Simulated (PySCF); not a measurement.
Isomers of C2H4BN. Isolated molecules, 0 K electronic values unless said otherwise. One relaxed conformer stands for each flexible species; it need not be the lowest. Strings in code marks are SMILES.

The S1 excitation (TDA) from two functionals at the same geometries (CAM-B3LYP-D3(BJ)/def2-TZVP), both in PySCF: PBE-D3(BJ)/def2-TZVP and CAM-B3LYP-D3(BJ)/def2-TZVP. Excitations are Tamm–Dancoff values on a coarser integration grid. The basis has no diffuse functions, so Rydberg states are missing or too high.

| species | PBE-D3(BJ)/def2-TZVP (eV) |
|---|---|
| `B=C/C=N\[H]` | 2.84 |
| `CB=C=N` | 0.77 |
| `C=CB=N` | 5.01 |
| `B=NC=C` | 5.43 |

Q: What does CAM-B3LYP-D3(BJ)/def2-TZVP give for each?

A: 
- `B=C/C=N\[H]`: 3.00
- `CB=C=N`: 0.76
- `C=CB=N`: 6.15
- `B=NC=C`: 5.96
Over these rows, drawn at random from the members with no instability flagged (it was tested for open shells, ions and some series alone), PBE minus CAM-B3LYP-D3(BJ): mean -0.45 eV, from -1.14 eV to +0.01 eV.
